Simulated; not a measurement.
Two isomers of C6H16Cl2N2Ti: A = `CC[N](C)[Ti]([Cl])([Cl])[N](C)CC`, B = `CC(C)[NH][Ti]([Cl])([Cl])[NH]C(C)C`.

Program: an electronic-structure code. Geometries: PBE0-D4/def2-TZVP. ΔE: electronic, gas phase. CBS: MP2 limit from def2 TZ/QZ plus the TZ coupled-cluster correction, frozen cores. Functionals use def2-TZVPP. B3LYP here is the variant with VWN-RPA as its local correlation; programs differ in this. For Ti outer-core shells are correlated without core-valence functions, which leaves a few kJ/mol of doubt a bond. Scalar relativity is left out up to krypton. One conformer a species, not always the lowest.

Task: Which is lower in electronic energy at CCSD(T)/CBS, and by how much? (An estimate is asked.)

Result: The calculation gave: B, by 14.8 kcal/mol.

Task: Give E(B) − E(A) in kcal/mol with B3LYP-D4, PBE-D4, ωB97M-V, B3LYP, B2PLYP, CCSD(T)/def2-SVP, r2SCAN-D4. (An estimate is asked.)

Result: the program gave: B3LYP-D4 -14.4, PBE-D4 -13.6, ωB97M-V -16.1, B3LYP -17.0, B2PLYP -15.1, CCSD(T)/def2-SVP -11.6, r2SCAN-D4 -14.9. None reverses the order clearly.

Largest T1 diagnostic: 0.022.

From BLYP to BHLYP (50 % exact exchange), in def2-TZVPP and without D4, E(B) − E(A) moves by −1.8 kcal/mol. At CCSD(T), def2-SVP lies +3.2 kcal/mol from the extrapolated value and def2-TZVPP +0.2 kcal/mol.

Wall-clock times of runs on species here (27 atoms): PBE-D4/def2-TZVPP single point (2 runs), 2.9 to 3.8 s each; r2SCAN-D4/def2-TZVPP single point (2 runs), 3.3 to 6 s each; CCSD(T)/def2-SVP single point (2 runs), 6 to 7.5 s each; CCSD(T)/def2-TZVPP single point (2 runs), 1.9 to 2 min each. They ran on one NVIDIA H100 GPU, with 11 threads of AMD EPYC 7R13. The hosts were shared with other jobs. The program was a development build.
